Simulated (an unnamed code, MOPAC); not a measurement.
In13P13H30 nanodot, neutral singlet in the gas phase. In the def2 sets core potentials replace the inner electrons of In. The geometry has C3v symmetry (within 0.05 Å) and had no frequency check at the DFT level, so a distortion to lower symmetry isn't ruled out.

Cartesian coordinates (Å):
```xyz
56

In    -0.6798    -0.6799    -0.6797
P      0.7747     0.7749     0.7751
P     -2.1740    -2.1742     0.8077
P     -2.1742     0.8068    -2.1743
In    -0.7003     2.2758     2.2751
P      0.8072    -2.1743    -2.1741
In     2.2758    -0.7000     2.2753
In     2.2753     2.2755    -0.6999
In    -3.7944    -0.9047     2.3880
In    -3.7950     2.3869    -0.9051
P     -2.1408     0.5866     3.6320
P     -2.1413     3.6317     0.5855
In    -0.9044    -3.7943     2.3881
In    -0.9048     2.3873    -3.7946
P      0.5867    -2.1406     3.6322
P      0.5861     3.6318    -2.1410
In     2.3874    -3.7948    -0.9048
In     2.3876    -0.9047    -3.7944
P      3.6319    -2.1409     0.5858
P      3.6319     0.5864    -2.1408
P     -5.0143     0.7674     0.7679
In    -0.8030    -0.8028     5.4499
In    -0.8044     5.4498    -0.8045
P      0.7678    -5.0142     0.7682
P      0.7675     0.7673    -5.0142
In     5.4499    -0.8038    -0.8041
H     -2.9831    -2.9834    -0.0556
H     -2.9829    -0.0569    -2.9835
H      0.1841     3.3365     3.3350
H     -0.0564    -2.9830    -2.9833
H      3.3363     0.1846     3.3352
H      3.3355     3.3359     0.1846
H     -4.9386    -1.9180     3.2137
H     -4.9394     3.2121    -1.9186
H     -3.0217     1.4184     4.4011
H     -3.0221     4.4008     1.4174
H     -1.9176    -4.9386     3.2139
H     -1.9182     3.2127    -4.9389
H      1.4185    -3.0213     4.4013
H      1.4180     4.4008    -3.0218
H      3.2128    -4.9392    -1.9181
H      3.2133    -1.9181    -4.9385
H      4.4010    -3.0215     1.4178
H      4.4008     1.4183    -3.0216
H     -6.0795     0.0895     0.0905
H     -5.8342     1.5981     1.5984
H      0.2901     0.2905     6.2433
H     -1.9326    -1.9325     6.1429
H      0.2881     6.2444     0.2885
H     -1.9342     6.1415    -1.9348
H      0.0901    -6.0794     0.0908
H      1.5986    -5.8340     1.5988
H      0.0896     0.0893    -6.0789
H      1.5979     1.5977    -5.8346
H      6.2442     0.2888     0.2890
H      6.1419    -1.9336    -1.9342
```
Charge 0, spin multiplicity 1.

All levels are single points at this geometry (PBE-D3(BJ)/def2-SVP); Pople sets use spherical d functions. Orbital energies aren't observables, and empty levels follow the basis.

| level | HOMO (eV) | LUMO (eV) | gap (eV) | dipole (D) | vertical IE, Delta-SCF (eV) |
|---|---|---|---|---|---|
| PBE-D3(BJ)/def2-SVP in the unnamed code | -5.78 | -2.50 | 3.28 | 8.36 | 7.07 |
| PBE0-D3(BJ)/def2-SVP in the unnamed code | -6.74 | -1.80 | 4.93 | 8.88 | 7.63 |
| AM1 in MOPAC | -11.85 | -7.22 | 4.63 | 33.28 | – |
| PM3 in MOPAC | -9.87 | -3.89 | 5.98 | 19.80 | – |
| PM6 in MOPAC | -9.01 | 0.56 | 9.56 | 11.62 | – |
| PM7 in MOPAC | -9.94 | -1.76 | 8.18 | 16.25 | – |

The unnamed code is a program for electronic structure.
